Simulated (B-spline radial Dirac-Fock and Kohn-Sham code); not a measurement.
# Form factor and incoherent scattering function of Sg⁹³⁺

System: the Sg⁹³⁺ ion, [Ne] 3s2 3p1 (predicted ground configuration).

Input file task.json (cfg lists n, l and occupation; rrms is the nuclear radius in fm):

```json
{"items": [{
  "Z": 106,
  "q": 93,
  "cfg": [[1, 0, 2], [2, 0, 2], [2, 1, 6], [3, 0, 2], [3, 1, 1]],
  "A": 269,
  "rrms": 5.9666,
  "do": ["scatter"],
  "s": [0.0, 0.05, 0.1, 0.15, 0.2, 0.25, 0.3, 0.35, 0.4, 0.45, 0.5, 0.6, 0.7, 0.8, 0.9, 1.0, 1.1, 1.2, 1.4, 1.6, 1.8, 2.0, 2.5, 3.0, 3.5, 4.0, 5.0, 6.0],
  "pz": [0, 0.1, 0.2, 0.3, 0.4, 0.5, 0.6, 0.8, 1.0, 1.2, 1.4, 1.6, 1.8, 2.0, 2.5, 3.0, 4.0, 5.0, 7.0, 10.0, 15.0, 20.0, 30.0, 40.0, 60.0, 100.0],
  "hv_scatter": [2000, 20000, 30000, 50000, 100000, 200000, 500000, 1000000]
}]}
```

Launch: `python xray_run.py task.json out`

Model: Dirac-Fock densities. Program: a radial atomic solver. f₀ is the Fourier transform of the spherical electron density, S the Waller-Hartree incoherent function, and s = sin θ/λ. The electron scattering factor follows from the Mott-Bethe formula f_e = 0.023934 Å⁻¹·(Z − f₀)/s².

| s (Å⁻¹) | f₀ | S | f_e (Å) |
| --- | --- | --- | --- |
| 0 | 13.000 | 0.000 | – |
| 0.05 | 12.999 | 0.002 | 890.356 |
| 0.1 | 12.995 | 0.007 | 222.597 |
| 0.15 | 12.990 | 0.015 | 98.938 |
| 0.2 | 12.982 | 0.027 | 55.658 |
| 0.25 | 12.971 | 0.042 | 35.625 |
| 0.3 | 12.959 | 0.060 | 24.743 |
| 0.35 | 12.944 | 0.081 | 18.181 |
| 0.4 | 12.927 | 0.106 | 13.923 |
| 0.45 | 12.908 | 0.133 | 11.003 |
| 0.5 | 12.886 | 0.164 | 8.914 |
| 0.6 | 12.837 | 0.235 | 6.194 |
| 0.7 | 12.779 | 0.316 | 4.553 |
| 0.8 | 12.713 | 0.409 | 3.489 |
| 0.9 | 12.639 | 0.512 | 2.759 |
| 1 | 12.557 | 0.624 | 2.236 |
| 1.1 | 12.468 | 0.744 | 1.850 |
| 1.2 | 12.372 | 0.872 | 1.556 |
| 1.4 | 12.161 | 1.148 | 1.146 |
| 1.6 | 11.927 | 1.443 | 0.880 |
| 1.8 | 11.674 | 1.752 | 0.697 |
| 2 | 11.405 | 2.067 | 0.566 |
| 2.5 | 10.686 | 2.848 | 0.365 |
| 3 | 9.943 | 3.578 | 0.255 |
| 3.5 | 9.216 | 4.229 | 0.189 |
| 4 | 8.533 | 4.805 | 0.146 |
| 5 | 7.350 | 5.790 | 0.094 |
| 6 | 6.399 | 6.641 | 0.066 |

f₀ starts at the number of electrons, 13, and has fallen to half at s ≈ 5.89 Å⁻¹. The sum of ⟨r²⟩ over the electrons is 0.06237 bohr². For an ion f_e diverges as s goes to zero, because of the net charge.

Values without a named source are computed, but for edge energies of neutral atoms, which are taken from tables.
